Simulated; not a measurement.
Consider the ligand exchange at the Se–C bond: `FC(S)[SeH]` + PH₃ → `P[SeH]` + `FCS`.

Calculated with an electronic-structure code (gas phase, PBE0-D4/def2-TZVP geometries, no zero-point term in ΔE). CCSD(T)/CBS adds triple-zeta CCSD(T) − MP2 to the extrapolated MP2 energy (def2 sets, frozen cores). This one scheme is used for every species. Functionals use def2-TZVPP. For Se outer-core shells are correlated without core-valence functions, which leaves a few kJ/mol of doubt a bond. Scalar relativity is left out up to krypton. Each species was taken in one conformer, which may not be the lowest.

```json
{"level": "PBE0-D4", "ΔE (kcal/mol)": "-17.4"}
{"level": "CAM-B3LYP-D4", "ΔE (kcal/mol)": "-16.2"}
{"level": "PBE", "ΔE (kcal/mol)": "-16.8"}
{"level": "r2SCANh", "ΔE (kcal/mol)": "-17.1"}
{"level": "RPA@PBE/def2-TZVPP", "ΔE (kcal/mol)": "-14.3"}
{"level": "MP2/def2-SVP", "ΔE (kcal/mol)": "-14.3"}
{"level": "CCSD/def2-TZVPP", "ΔE (kcal/mol)": "-15.9"}
{"level": "CCSD/CBS(def2)", "ΔE (kcal/mol)": "-16.9"}
```

Problem. What does CCSD(T)/CBS give? (Best estimate.)

Solution. The program gave: -16.2 kcal/mol. The listed levels differ from it by -1.2, 0.0, -0.6, -0.9, 1.9, 1.9, 0.3, -0.7 kcal/mol.

Problem. What do rigid-rotor, harmonic-oscillator terms from PBE0-D4/def2-TZVP frequencies (298.15 K, 1 bar) make of the CCSD(T)/CBS value? (Best estimate.)

Solution. The calculation gave: ΔZPE = +2.7 kcal/mol, ΔH = -13.9 kcal/mol, ΔS = 15 J/(mol·K), ΔG = -15.0 kcal/mol.

Largest T1 diagnostic among the species: 0.013.

In def2-TZVPP, CCSD(T) changes the Hartree–Fock value by +4.6 kcal/mol (the triples alone add +0.7 kcal/mol) and MP2 changes it by +4.6 kcal/mol. The D4 term adds +0.9 kcal/mol with B3LYP and +0.5 kcal/mol with PBE0; it sums over pairs of atoms, weighted by their polarisabilities, and B3LYP, whose exchange is more repulsive, gets the larger term.

B3LYP here is the variant with VWN-RPA as its local correlation; programs differ in this.

CCSD(T)/CBS has its own doubt, a few kJ/mol and more with outer-core shells, so smaller differences from it don't rank the levels.

Wall-clock times of runs on species here (4 to 7 atoms): CCSD(T)/def2-SVP single point (4 runs), 0.2 to 11 s each; PBE0-D4/def2-TZVPP single point (4 runs), 0.65 to 7 s each; CAM-B3LYP-D4/def2-TZVPP single point (4 runs), 0.75 to 8.5 s each; CCSD(T)/def2-TZVPP single point (4 runs), 1 s to 2.9 min each; PBE0-D4/def2-TZVP relaxation (4 runs), 2.5 s to 1.8 min each; PBE0-D4/def2-TZVP vibrational analysis (4 runs), 8.5 s to 4.3 min each. They ran on 2 threads of various Arm Neoverse and Intel Xeon processors (where recorded). Some hosts were shared, so the times are rough. The program was a development build.
